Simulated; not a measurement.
The gradient vanishes at this geometry of [AlCl4]−.

```xyz
5

Al     0.0000     0.0000     0.0000
Cl     2.2118     0.0000     0.0000
Cl     0.0000     2.2118     0.0000
Cl    -2.2118     0.0000     0.0000
Cl     0.0000    -2.2118     0.0000
```
Charge -1, spin multiplicity 1.

Q: Minimum or saddle, according to PBE0/def2-TZVPD, restricted?

A: First-order saddle, 96i cm⁻¹. Harmonic wavenumbers (cm⁻¹): 96i, 212, 212, 216, 230, 262, 325, 485, 485. The lowest imaginary mode moves mainly Cl2, Cl3, Cl4, Cl5. Stepping along it and relaxing lowers the energy by 171.5 kJ/mol: the bonds are kept, in a shape that is tetrahedral (that point against this one: Al–Cl 2.16 against 2.21 Å; sorted bond angles differing by up to 71°), and the point group is then Td (minimum).
